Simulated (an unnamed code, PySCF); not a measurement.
System: BF (charge 0, singlet). 
Structure (B3LYP-D3(BJ)/def2-TZVP (unnamed code) minimum search):
```xyz
2

B      0.0000     0.0000    -0.8132
F      0.0000     0.0000     0.4518
```
Charge 0, spin multiplicity 1.

Dipole moments at this geometry, in debye (magnitudes).

```csv
level,program,dipole (D)
BP86/def2-TZVPD,PySCF,1.07
TPSS/def2-TZVPD,PySCF,1.08
r2SCAN/def2-TZVPD,unnamed code,1.08
B97M-V/def2-TZVPD,unnamed code,1.01
r2SCANh/def2-TZVPD,unnamed code,1.04
r2SCAN0/def2-TZVPD,unnamed code,0.99
PW6B95/def2-TZVPD,PySCF,0.91
wB97X-V/def2-TZVPD,unnamed code,1.01
CCSD(T)/aug-cc-pVDZ,unnamed code,0.88
```
